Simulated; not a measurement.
Values are calculated unless marked as measured or tabulated.
Exchange energies: the exact (Fock) value of the Kohn-Sham orbitals and density-functional approximations, as 100 (|E| - |E exact|)/|E exact|, negative where the magnitude is too small. Species: Lu+ [Xe] 4f14 6s2; Fr+ [Rn]; In+ [Kr] 4d10 5s2. Level of theory: non-relativistic Kohn-Sham, r2SCAN, spin-polarised, spherical densities, point nucleus; meta-GGA in the generalised Kohn-Sham scheme (a radial shooting solver on a logarithmic mesh with Libxc functionals). Every spin shell is full or empty, so the densities are truly spherical. Functionals are evaluated on that one density, not self-consistently.

functional            Lu+       Fr+       In+
exact (hartree)  -282.343  -394.297  -153.590
LDA                 -3.83     -3.72     -4.89
PBE                 -0.13     -0.39     -0.42
revPBE              -0.04     -0.31     -0.28
WC                  -0.44     -0.65     -0.86
SOGGA               -1.69     -1.80     -2.29
G96                 +0.67     +0.42     +0.35
EV93                -0.25     -0.59     -0.27
TPSS                -0.19     -0.49     -0.27
revTPSS             -0.71     -0.94     -0.91
SCAN                +0.24     +0.01     +0.18
Tao-Mo              -0.63     -0.88     -0.79

Timing: 3 timed runs behind this took 0.48 to 0.61 s of wall time each, on one thread (processor not recorded).
